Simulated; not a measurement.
Species: CH4AlS, SMILES `[CH3][Al-][SH]` (charge -1, multiplicity 1).

Task: Give a relaxed geometry from PBE0-D3(BJ)/def2-TZVPD.

Result: This is not unique; one that fits is the end point of this relaxation (other conformers can exist; outside a Z-matrix the atoms follow the SMILES, hydrogens last).
Z-matrix (Å, degrees):
```
C
H 1 1.0965
H 1 1.0997 2 107.78
H 1 1.0997 2 107.76 3 -115.11
Al 1 2.0445 2 112.18 4 -122.37
S 5 2.3492 1 93.46 2 -179.71
H 6 1.3411 5 96.93 1 -179.95
```
